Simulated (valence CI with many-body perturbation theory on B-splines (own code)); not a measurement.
## Lv35+: magnetic and hyperfine properties of the levels

Computed by relativistic CI+MBPT: three valence electrons over a frozen Dirac-Fock core [Xe] 4f14 5d10, a basis of 8 s, 8 p, 9 d, 9 f, 6 g, 3 h, 2 i functions for each j, with the one-electron correlation potential Σ1 (screened to all orders), the two-electron term Σ2, the three-electron term Σ3, Breit, model QED; selected single and double excitations, second order for the rest (own B-spline code, finite nucleus).

No measured spectrum was set against this ion. As an estimate, large intervals hold to a few tenths of a per cent, small ones and those within an open d or f shell to about a per cent. The start configuration was taken from a lighter ion of the sequence.

A/g_I is the dipole constant over the nuclear g factor μ/I (μ in nuclear magnetons, uniformly magnetised nucleus), B/Q the quadrupole constant per barn. Both hold the static response of the core; the bare values leave it out. Large factors of s and p1/2 electrons are usually good to 5 to 10 %; those of open d and f shells near neutrality can be off by tens of per cent, and small factors of p3/2, d and f electrons come from cancelling terms and can be off by a factor of two or in sign, in half-filled shells by more. B is blank for J = 1/2, where it vanishes, and for nearly pure S terms. Energies count from the lowest level.

Levels are named by their leading jj configuration (3d3/2^4 stands for four electrons in 3d with j = 3/2), which in mixed levels can hold well under half, so a name can repeat and another be missing. Letters in brackets count levels of one name in rising energy.

| Level | E (cm⁻¹) | g | A/g_I (MHz) | A/g_I bare | B/Q (MHz/b) | B/Q bare |
| --- | --- | --- | --- | --- | --- | --- |
| (5f5/2^3) J=9/2 | 0.0 | 0.817 | 7930 | 7510 | 936 | 789 |
| (5f5/2^3) J=3/2 | 29036 | 0.806 | 7890 | 7340 | -482 | -426 |
| (5f5/2^3) J=5/2 | 48782 | 0.806 | 8170 | 7540 | 650 | 519 |
| (5f5/2^2 5f7/2) J=11/2 [a] | 83895 | 0.980 | 4990 | 5740 | 3280 | 2260 |
| (5f5/2^2 5f7/2) J=9/2 [a] | 99737 | 0.996 | 4700 | 5830 | -2980 | -2310 |
| (5f5/2^2 5f7/2) J=5/2 [a] | 110010 | 0.998 | 4660 | 5400 | -6290 | -4760 |
| (5f5/2^2 5f7/2) J=3/2 [a] | 110690 | 1.262 | -135 | 2970 | -3500 | -2860 |
| (5f5/2^2 5f7/2) J=13/2 | 111370 | 1.003 | 4580 | 5730 | 10800 | 7750 |
| (5f5/2^2 5f7/2) J=7/2 [a] | 112620 | 0.987 | 4870 | 5890 | -7120 | -5320 |
| (5f5/2^2 5f7/2) J=7/2 [b] | 125300 | 1.071 | 3370 | 4600 | 3360 | 2160 |
| (5f5/2^2 5f7/2) J=15/2 | 126090 | 1.018 | 4250 | 5650 | 18500 | 13200 |
| (5f5/2^2 5f7/2) J=5/2 [b] | 133490 | 1.092 | 3000 | 4840 | 6990 | 5320 |
| (5f5/2^2 5f7/2) J=1/2 | 134130 | 0.228 | 18400 | 15700 |  |  |
| (5f5/2^2 5f7/2) J=3/2 [b] | 134280 | 1.049 | 3820 | 5510 | 2250 | 1890 |
| (5f5/2^2 5f7/2) J=11/2 [b] | 136740 | 1.038 | 3900 | 5200 | 7440 | 4960 |
| (5f5/2^2 5f7/2) J=9/2 [b] | 147460 | 1.068 | 3380 | 4890 | 8070 | 5600 |
| (5f5/2 5f7/2^2) J=13/2 [a] | 180730 | 1.052 | 3730 | 4750 | 7230 | 5130 |
| (5f5/2^2 5f7/2) J=7/2 [c] | 190520 | 1.225 | 542 | 3430 | 15100 | 10800 |
| (5f5/2 5f7/2^2) J=9/2 [a] | 196050 | 1.073 | 3320 | 4910 | -4820 | -3430 |
| (5f5/2 5f7/2^2) J=15/2 | 201050 | 1.079 | 3210 | 4690 | 13300 | 9350 |
| (5f5/2 5f7/2^2) J=7/2 [a] | 201610 | 1.077 | 3240 | 4590 | -5690 | -4160 |
| (5f5/2 5f7/2^2) J=11/2 [a] | 201650 | 1.098 | 2870 | 4240 | 1530 | 719 |
| (5f5/2 5f7/2^2) J=3/2 [a] | 204680 | 1.285 | -447 | 1820 | -1400 | -865 |
| (5f5/2^2 6s) J=7/2 | 211400 | 0.706 | -321000 | -306000 | 8400 | 6560 |
| (5f5/2 5f7/2^2) J=5/2 [a] | 214620 | 1.175 | 1600 | 3670 | -7480 | -5560 |
| (5f5/2 5f7/2^2) J=9/2 [b] | 215100 | 1.102 | 2840 | 4040 | 4960 | 3500 |
| (5f5/2 5f7/2^2) J=1/2 | 221780 | 0.428 | 15900 | 13400 |  |  |
| (5f5/2^2 6s) J=9/2 | 222040 | 0.982 | 325000 | 311000 | 8850 | 6930 |
| (5f5/2 5f7/2^2) J=11/2 [b] | 223380 | 1.087 | 3050 | 4800 | 2260 | 1540 |
| (5f5/2 5f7/2^2) J=13/2 [b] | 226510 | 1.052 | 3710 | 5070 | 9100 | 6840 |
| (5f5/2^2 6s) J=3/2 | 230430 | 0.531 | -583000 | -557000 | -3770 | -2900 |
| (5f5/2 5f7/2^2) J=3/2 [b] | 230510 | 1.004 | 4490 | 5450 | 6440 | 4510 |
| (5f5/2 5f7/2^2) J=17/2 | 230930 | 1.055 | 3630 | 4910 | 24500 | 17800 |
| (5f5/2 5f7/2^2) J=5/2 [b] | 235880 | 0.976 | 5090 | 6300 | -758 | -334 |
| (5f5/2^2 6s) J=5/2 | 238120 | 1.060 | 581000 | 555000 | -5550 | -4270 |
| (5f5/2 5f7/2^2) J=7/2 [b] | 244750 | 1.162 | 1830 | 2660 | 17000 | 12400 |
| (5f5/2 5f7/2^2) J=9/2 [c] | 255170 | 1.073 | 3340 | 5080 | 4000 | 3130 |
| (5f5/2 5f7/2^2) J=7/2 [c] | 264890 | 1.054 | 3540 | 5410 | 4770 | 3510 |
| (5f5/2^2 6s) J=1/2 | 283600 | 2.197 | 2890000 | 2760000 |  |  |
| (5f7/2^3) J=15/2 | 285100 | 1.100 | 2870 | 4010 | 11000 | 7930 |

The calculation behind this took 2.7 min of wall time on one thread of Arm Neoverse V1. The host was shared with other jobs.
